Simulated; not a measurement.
Ionisation ladder of vanadium, from V to V17+. Each ion is in the ground configuration listed by NIST, and IE = E(next ion) - E(this ion). Calculated with a radial shooting solver on a logarithmic mesh with Libxc functionals: non-relativistic Kohn-Sham, TPSS, spin-polarised, spherical densities, point nucleus; open shells are filled with parallel spins first; meta-GGA in the generalised Kohn-Sham scheme.

| species | configuration | E (hartree) | IE, Delta-SCF (eV) | -e(HOMO) (eV) | HOMO | <r> HOMO (bohr) | IE, NIST (eV) | kind | error (eV) |
|---|---|---|---|---|---|---|---|---|---|
| V | [Ar] 3d3 4s2 | -943.90010 | 5.461 | 4.223 | 4s down | 3.53 | 6.746 | exp. | -1.285 |
| V+ | [Ar] 3d4 | -943.69943 | 15.727 | 9.734 | 3d up | 1.50 | 14.63 | exp. | +1.093 |
| V2+ | [Ar] 3d3 | -943.12148 | 29.885 | 22.305 | 3d up | 1.29 | 29.311 | exp. | +0.574 |
| V3+ | [Ar] 3d2 | -942.02323 | 46.680 | 37.897 | 3d up | 1.17 | 46.709 | exp. | -0.029 |
| V4+ | [Ar] 3d1 | -940.30777 | 65.571 | 55.810 | 3d up | 1.07 | 65.282 | exp. | +0.289 |
| V5+ | [Ar] | -937.89808 | 128.47 | 117.62 | 3p | 0.945 | 128.13 | exp. | +0.3 |
| V6+ | [Ne] 3s2 3p5 | -933.17675 | 150.55 | 139.43 | 3p down | 0.921 | 150.7 | semi-emp. | -0.2 |
| V7+ | [Ne] 3s2 3p4 | -927.64409 | 172.86 | 161.72 | 3p down | 0.898 | 173.6 | semi-emp. | -0.7 |
| V8+ | [Ne] 3s2 3p3 | -921.29172 | 204.50 | 192.12 | 3p up | 0.870 | 206.0 | semi-emp. | -1.5 |
| V9+ | [Ne] 3s2 3p2 | -913.77647 | 229.53 | 216.96 | 3p up | 0.850 | 230.5 | semi-emp. | -1.0 |
| V10+ | [Ne] 3s2 3p1 | -905.34158 | 254.61 | 242.11 | 3p up | 0.832 | 254.8 | semi-emp. | -0.2 |
| V11+ | [Ne] 3s2 | -895.98484 | 305.84 | 294.42 | 3s | 0.816 | 308.5 | semi-emp. | -2.7 |
| V12+ | [Ne] 3s1 | -884.74532 | 335.04 | 323.41 | 3s up | 0.801 | 336.27 | semi-emp. | -1.2 |
| V13+ | [Ne] | -872.43265 | 897.25 | 857.90 | 2p | 0.269 | 896.0 | exp. | +1.3 |
| V14+ | [He] 2s2 2p5 | -839.45926 | 976.67 | 936.83 | 2p down | 0.264 | 977 | semi-emp. | -0.5 |
| V15+ | [He] 2s2 2p4 | -803.56723 | 1055.7 | 1016.5 | 2p down | 0.259 | 1063 | semi-emp. | -7.2 |
| V16+ | [He] 2s2 2p3 | -764.76931 | 1169.5 | 1125.7 | 2p up | 0.252 | 1165 | semi-emp. | +4.3 |
| V17+ | [He] 2s2 2p2 | -721.79115 | 1257.6 | 1213.5 | 2p up | 0.247 | 1259 | semi-emp. | -1.3 |

Reference values: NIST Atomic Spectra Database (exp. = measured, semi-emp. = semi-empirical, theory = theoretical value adopted there). Errors are taken from the NIST values before rounding. The ionisation energy per charge of the ion left behind rises most, in proportion, at V13+ ([Ne]), from 25.773 to 64.089 eV. Against the entries that are not theoretical the mean signed error is -0.7 % and the largest -19.1 %. Open shells are spherical and high-spin; term and fine-structure splittings are not resolved.

Run times: 19 timed runs behind this needed 0.07 to 0.17 s of wall time each (median 0.1 s), on one thread (processor not recorded).
